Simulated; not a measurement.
Input (CCSD(T)/aug-cc-pV(D+d)Z):
A basis named .json is the Basis Set Exchange file of that set.

Input:
```yaml
crystal:
  periodic: [false, false, false]
  atoms:
    - {symbol: Si, position_ang: [-0.00000000, -0.00000000, -1.71358589]}
    - {symbol: C, position_ang: [0.00000000, 0.00000000, 0.00000000]}
    - {symbol: Si, position_ang: [0.00000000, 0.00000000, 1.71358589]}
basis:
  gaussian:
    orbitals: aug-cc-pV_D+d_Z.json
total_charge: -1
magnetization: {spin_polarized: true, initial_magnetization: 1}
correlation: {method: ccsd_t, electrons: outside_noble_gas}
output: {forces: true}
```

Output:

```
Functional definition: HF
integrals: 0.15 GiB planned
936 factors; integrals over basis functions are off by at most 5.9e-4 eV
mean field: 0.33 GiB planned
mean field evaluation 1: about -16751.3787 eV, gradient 1.1e1 eV
mean field evaluation 2: about -16751.3879 eV, gradient 1.1e1 eV
mean field evaluation 4: about -16752.5718 eV, gradient 3.2e0 eV
mean field evaluation 8: about -16752.9090 eV, gradient 3.8e-1 eV
mean field evaluation 16: about -16752.9182 eV, gradient 1.3e-6 eV
mean field evaluation 32: about -16750.6193 eV, gradient 2.6e0 eV
mean field evaluation 64: about -16752.0007 eV, gradient 4.6e0 eV
mean field evaluation 96: about -16747.8595 eV, gradient 1.4e1 eV
mean field evaluation 128: about -16750.9694 eV, gradient 1.4e0 eV
mean field evaluation 160: about -16750.1130 eV, gradient 1.0e0 eV
mean field evaluation 192: about -16752.0932 eV, gradient 6.8e-1 eV
mean field evaluation 224: about -16752.4537 eV, gradient 1.7e0 eV
mean field evaluation 256: about -16752.4526 eV, gradient 1.7e0 eV
mean field evaluation 288: about -16750.0159 eV, gradient 4.4e-1 eV
mean field evaluation 320: about -16749.1266 eV, gradient 1.1e0 eV
mean field evaluation 352: about -16749.5444 eV, gradient 1.2e1 eV
mean field evaluation 384: about -16745.8080 eV, gradient 1.2e1 eV
mean field -16752.91822081 eV, -615.6583890790 hartree, gradient 1.3e-6 eV, S^2 1.062945; 13 other end points of the search recorded, 0 dependent functions left out
determinant -16752.91822081 eV, -615.6583890790 hartree, with singles and doubles -16761.66857430 eV, -615.9799586384 hartree
determinant -16751.16430931 eV, -615.5939340200 hartree, with singles and doubles -16759.22308479 eV, -615.8900885567 hartree
determinant -16750.59391154 eV, -615.5729722886 hartree, with singles and doubles -16758.97901427 eV, -615.8811191306 hartree
determinant -16750.17779385 eV, -615.5576802458 hartree, with singles and doubles -16758.82293912 eV, -615.8753834745 hartree
determinant -16750.04021494 eV, -615.5526243140 hartree, with singles and doubles -16758.63269598 eV, -615.8683921680 hartree
11 core orbitals not correlated
reference -16752.91822081 eV, -615.6583890790 hartree; 7, 6 occupied and 69, 70 virtual orbitals, 936 factors
densities: 0.66 GiB planned
second order -7.73063405 eV of doubles, -0.00000000 eV of singles
coupled cluster: 0.45 GiB planned
cycle   1  -8.72812479 eV  change   -1.9e-1 eV  update   2.6e-2
cycle   2  -8.74512449 eV  change   -1.7e-2 eV  update   7.9e-3
cycle   3  -8.74769394 eV  change   -2.6e-3 eV  update   4.3e-3
cycle   4  -8.75044765 eV  change   -2.8e-3 eV  update   1.7e-3
cycle   5  -8.75204706 eV  change   -1.6e-3 eV  update   8.3e-4
cycle   6  -8.75293541 eV  change   -8.9e-4 eV  update   3.9e-4
cycle   7  -8.75346482 eV  change   -5.3e-4 eV  update   1.8e-4
cycle   8  -8.75367867 eV  change   -2.1e-4 eV  update   7.6e-5
cycle   9  -8.75371601 eV  change   -3.7e-5 eV  update   2.5e-5
cycle  10  -8.75372058 eV  change   -4.6e-6 eV  update   8.2e-6
cycle  11  -8.75372315 eV  change   -2.6e-6 eV  update   3.4e-6
cycle  12  -8.75372348 eV  change   -3.2e-7 eV  update   1.2e-6
cycle  13  -8.75372386 eV  change   -3.8e-7 eV  update   4.9e-7
cycle  14  -8.75372373 eV  change    1.2e-7 eV  update   2.2e-7
coupled cluster: 0.45 GiB planned
perturbative correction -0.58352179 eV, -0.0214440301 hartree
the calculation of the forces begins
Total energy: -16762.25546633 eV, -616.0015265229 hartree
Atom 0 at    -0.000000    -0.000000    -1.713586 Å, force    -0.000000     0.000000    -0.871132 eV/Å
Atom 1 at     0.000000     0.000000     0.000000 Å, force     0.000000    -0.000000    -0.000000 eV/Å
Atom 2 at     0.000000     0.000000     1.713586 Å, force    -0.000000     0.000000     0.871132 eV/Å
Dipole moment:     0.000000    -0.000000     0.000000 e Å
```

The determinant is spin-contaminated: <S^2> is 1.06 against 0.75 for a pure state.
